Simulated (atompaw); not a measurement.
## Building the PAW (atompaw) potential for cadmium (Cd) (LDA (PW92), scalar-relativistic).

The input file (atompaw 4.2.0.5):

```
Cd 48
LDA-PW scalarrelativistic loggrid 1500 logderivrange -11 5 401
5 5 4 0 0 0
5 0 0
5 1 0
0 0 0
c
c
c
v
v
c
c
v
v
c
v
2
1.55 1.35 1.15 1.50
n
n
y
-1.8
n
custom rrkj gramschmidtortho gaussian
bessel
1.55
1.35
1.55
1.55
1.55
1.55
PWSCFOUT
UPFDX 0.0125d0 UPFXMIN -7.d0 UPFZMESH 48.d0
END
```

Command:

```bash
atompaw < Cd.input > Cd.log
```

The program printed (summary file):

```
Completed calculations for Cd (AE)

 Exchange-correlation type: LDA, Perdew-Wang correlation

 Radial integration grid is logarithmic
 r0 =   1.8068677E-04 h =   8.6729650E-03   n =      1500 rmax =   8.0000000E+01

 Scalar relativistic calculation

 AEatom converged in  24 iterations
   nz     =  48.00
   delta  =       2.183876449206E-17

 All Electron Orbital energies:
  n  l      occupancy      energy
  1  0      2.0000000E+00 -1.9486342E+03
  2  0      2.0000000E+00 -2.9054206E+02
  3  0      2.0000000E+00 -5.5245733E+01
  4  0      2.0000000E+00 -9.1769899E+00
  5  0      0.0000000E+00 -1.5913520E+00
  2  1      6.0000000E+00 -2.6101103E+02
  3  1      6.0000000E+00 -4.5557669E+01
  4  1      6.0000000E+00 -6.3226005E+00
  5  1      0.0000000E+00 -1.0819147E+00
  3  2      1.0000000E+01 -3.0346700E+01
  4  2      1.0000000E+01 -2.2571551E+00

 Total energy
   Total                    :   -11177.22835924735773

 ---
 Completed calculations for Cd (SC)

 Exchange-correlation type: LDA, Perdew-Wang correlation

 Radial integration grid is logarithmic
 r0 =   1.8068677E-04 h =   8.6729650E-03   n =      1500 rmax =   8.0000000E+01

 Scalar relativistic calculation

 SCatom converged in   3 iterations
   nz     =  48.00
   delta  =       7.485694618345E-17

 Valence Electron Orbital energies:
  n  l      occupancy      energy
   4  0      2.0000000E+00 -9.1769899E+00
   5  0      0.0000000E+00 -1.5913520E+00
   4  1      6.0000000E+00 -6.3226005E+00
   5  1      0.0000000E+00 -1.0819147E+00
   4  2      1.0000000E+01 -2.2571551E+00

 Total energy
   Total                    :   -11177.22835924687934
   Valence                  :     -593.94147566915899

 PAW parameters:
       lmax =            2
         rc =    1.5595338299158963
        irc =         1046
   rc_shape =    1.3574422950491132
    rc_vloc =    1.1511852732895016
    rc_core =    1.5063522501550362
   Vloc: truncated form - Vps(r)=A.sin(qr)/r for r<rc
   Projector type: RRKJ pseudization + Gram-Schmidt ortho.
   Gaussian compensation charge shape with gausstol =   1.0000E-04

 Number of basis functions     6
 No.   n  nodes  l      Energy         Cp coeff         Occ
  1    4    3    0   -0.9176990E+01  0.1000000E+01  0.2000000E+01
  2    5    4    0   -0.1591352E+01 -0.2926722E+00  0.0000000E+00
  3    4    2    1   -0.6322600E+01  0.1000000E+01  0.6000000E+01
  4    5    3    1   -0.1081915E+01  0.2931055E+01  0.0000000E+00
  5    4    1    2   -0.2257155E+01  0.1000000E+01  0.1000000E+02
  6  999    2    2   -0.1800000E+01 -0.3290692E-03  0.0000000E+00

 Eigenvalues of overlap operator (in the basis of projectors):
    1        1.49133011E-01
    2        2.79671932E-01
    3        1.12864106E+00
    4        3.01559683E+00
    5        1.30546277E+01
    6        3.04505294E+01

 Orbital leakage outside PAW augmentation regions
   orb  is_core?  %out_of_sphere
   1 0    T          -0.00
   2 0    T          -0.00
   3 0    T           0.00
   4 0    F           2.66
   5 0    F          88.92
   2 1    T          -0.00
   3 1    T           0.00
   4 1    F           5.85
   5 1    F          94.42
   3 2    T           0.00
   4 2    F          24.12

 Summary of PAW energies
   Total valence energy     :   -593.94144003831025
   Smooth energy            :    328.60774391324520
   One center               :   -922.54918395155551
   Smooth kinetic           :     92.96728081930640
   Vloc energy              :     53.45346624499742
   Smooth exch-corr         :    -24.53551201214764
   One-center xc            :   -272.93187443521498
```

The run took about 1.6 s on one core of a shared server CPU.
